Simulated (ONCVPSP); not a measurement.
# PBE ONCV dataset for actinium (Ac), scalar-relativistic all-electron reference.

* Element: actinium (Ac)
* Generator: ONCVPSP 4.0.1
* Type: optimised norm-conserving Vanderbilt (ONCV)
* Functional: PBE
* Relativity: scalar-relativistic
* Frozen core: [Xe] 4f14 5d10
* Valence charge: 11
* Reference configuration: 6s2 6p6 6d1 7s2
* Partial waves: 6s+7s: rc 3.00 bohr, ncon 3, nbas 7, qcut 3.8 1/bohr, 2 projectors; 6p: rc 3.30 bohr, ncon 4, nbas 7, qcut 3.4 1/bohr, 3 projectors, debl 2.6 Ha; 6d: rc 3.35 bohr, ncon 4, nbas 7, qcut 2.4 1/bohr, 2 projectors, debl 2.8 Ha; f scattering state at 0.37 Ha: rc 3.10 bohr, ncon 4, nbas 7, qcut 3.8 1/bohr, 2 projectors, debl 1.2 Ha
* Local potential: polynomial inside 2.30 bohr (lpopt 4, dvloc0 6 Ha)
* Core correction: Teter function, fcfact 5.5, rcfact 1.15

In the f channel the program set the typed energies aside and used 0.001, 1.201 Ha.

All-electron outer shells of the reference configuration (PBE, scalar-relativistic, ld1.x):

```
shell  level (eV)  outermost node (bohr)  outermost maximum (bohr)
   5d      -80.13                   0.45                      0.86
   6s      -40.59                   0.84                      1.45
   6p      -20.12                   0.95                      1.75
   7s       -3.94                   1.90                      3.76
   6d       -2.25                   1.17                      2.65
```

What the tests gave:

* Cutoffs needed: 5.0 Ha and 13 Ha (the cutoffs (Ha) at which the residual kinetic energy of the hardest occupied pseudo-wave falls to 1 and 0.1 mHa per electron) The cutoffs count occupied waves only; projector 2 of the f channel, the hardest unoccupied one, needs 27 Ha at the loose tolerance.
* Ghost test: no bound ghost flagged; GHOST(+) flagged for p at 136.1 eV, s at 307.8 eV
* Configuration tests: 1 of 4 tests not solved or not reliable
* rms error of d²Exc/dni dnj: 4.67 mHa without and 0.43 mHa with the model core

Generation and tests took about 6.1 s on one core of a shared server CPU.
